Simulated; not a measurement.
`[SiH3]O[SiH2][GeH3]` → GeH₄ + `[SiH]O[SiH3]` at 400 K and 1 bar (silylene formation by 1,1-elimination).

Gas-phase electronic energies from the program, PBE0-D4/def2-TZVP geometries. CCSD(T)/CBS adds triple-zeta CCSD(T) − MP2 to the extrapolated MP2 energy (def2 sets, frozen cores). For Ge outer-core shells are correlated without core-valence functions, which leaves a few kJ/mol of doubt a bond. Scalar relativity is left out up to krypton. Each species was taken in one conformer, which may not be the lowest.

| species | CCSD(T)/CBS energy (Eh) | H − E (kJ/mol) | S (J/(mol·K)) |
| --- | --- | --- | --- |
| `[SiH3]O[SiH2][GeH3]` | -2734.32644 | 224.6 | 456.0 |
| GeH₄ | -2078.49493 | 93.6 | 231.8 |
| `[SiH]O[SiH3]` | -655.75389 | 120.5 | 331.1 |

H − E and S are ideal-gas, rigid-rotor, harmonic terms from PBE0-D4/def2-TZVP, for one conformer and one mirror image of each species. 1 Eh = 2625.50 kJ/mol, R = 8.31446 J/(mol·K).

Task: By hand: ΔE, ΔH, ΔS and ΔG.

Result: ΔE = (-2078.49493) + (-655.75389) − (-2734.32644) = 0.07762 Eh = 203.8 kJ/mol. Δ(H − E) = 93.6 + 120.5 − 224.6 = -10.5, so ΔH = 193.3 kJ/mol. ΔS = 231.8 + 331.1 − 456.0 = 106.9 J/(mol·K). ΔG = 193.3 − 400 × (106.9)/1000 = 150.5 kJ/mol.

Task: By hand: the equilibrium constant, and the temperature at which ΔG would vanish if ΔH and ΔS stayed fixed.

Result: log₁₀ K = −ΔG/(RT ln 10) = -19.7. ΔG = 0 at ΔH/ΔS = 1808 K.

The number of gas molecules changes by +1, which sets the sign of ΔS. A doubt of 5 kJ/mol in ΔE shifts log₁₀ K by 0.7 here. Other conformers and mirror images would add mixing entropy, several J/(mol·K) or more a flexible species. Modes under 60 cm⁻¹, often nearly free rotors, make the harmonic entropy too high. These are equilibria of isolated gas molecules and say nothing of rates. Largest T1 diagnostic: 0.014 (customary marks: 0.02 for closed shells, 0.045 for open ones).

Wall-clock times of runs on species here (5 to 12 atoms): PBE0-D4/def2-TZVP relaxation (3 runs), 2.5 to 34 s each; PBE0-D4/def2-TZVP vibrational analysis (3 runs), 17 s to 3.6 min each. They ran on 2 to 4 threads of Intel Xeon Platinum 8259CL (where recorded). Some hosts were shared with other jobs. The program was a development build.
